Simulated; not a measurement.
Kinetic energies: the exact non-interacting value of the Kohn-Sham orbitals and orbital-free approximations, in hartree. Species: Gd3+ [Xe] 4f7; Rf4+ [Rn] 5f14; Mg2+ [Ne]; Ga3+ [Ar] 3d10; As [Ar] 3d10 4s2 4p3. Method: non-relativistic Kohn-Sham, LDA (Slater exchange, Perdew-Wang correlation), spin-polarised, spherical densities, point nucleus; computed with a radial shooting solver on a logarithmic mesh with Libxc functionals. Every spin shell is full or empty, so the densities are truly spherical. Functionals are evaluated on that one density, not self-consistently.

exact: Gd3+ 10811.0; Rf4+ 34319.1; Mg2+ 197.727; Ga3+ 1917.82; As 2230.50
Thomas-Fermi: Gd3+ 10271; Rf4+ 32868; Mg2+ 182.05; Ga3+ 1797.5; As 2094.6
von Weizsacker: Gd3+ 4137.3; Rf4+ 11113; Mg2+ 131.36; Ga3+ 935.71; As 1063.7
TF + vW: Gd3+ 14409; Rf4+ 43981; Mg2+ 313.41; Ga3+ 2733.2; As 3158.2
TF + vW/9: Gd3+ 10731; Rf4+ 34102; Mg2+ 196.65; Ga3+ 1901.5; As 2212.8
TF + vW/5: Gd3+ 11099; Rf4+ 35090; Mg2+ 208.32; Ga3+ 1984.7; As 2307.3
LC94: Gd3+ 10810; Rf4+ 34333; Mg2+ 197.86; Ga3+ 1916.1; As 2229.8
APBEK: Gd3+ 10814; Rf4+ 34338; Mg2+ 198.12; Ga3+ 1917.7; As 2231.6
revAPBEK: Gd3+ 10830; Rf4+ 34378; Mg2+ 198.96; Ga3+ 1922.2; As 2236.7
Thakkar: Gd3+ 10731; Rf4+ 34030; Mg2+ 197.64; Ga3+ 1907.2; As 2219.0
Pearson: Gd3+ 10711; Rf4+ 34059; Mg2+ 193.78; Ga3+ 1893.5; As 2204.4
LKT: Gd3+ 12687; Rf4+ 39267; Mg2+ 265.55; Ga3+ 2360.1; As 2731.5
PG1: Gd3+ 12277; Rf4+ 38167; Mg2+ 253.24; Ga3+ 2268.1; As 2626.6
DePristo-Kress: Gd3+ 10789; Rf4+ 34252; Mg2+ 197.68; Ga3+ 1914.2; As 2227.5
Ernzerhof: Gd3+ 10757; Rf4+ 34165; Mg2+ 198.31; Ga3+ 1908.9; As 2220.8

Cost: 5 timed runs behind this needed 0.09 to 0.31 s of wall time each (median 0.18 s), on one thread (processor not recorded).
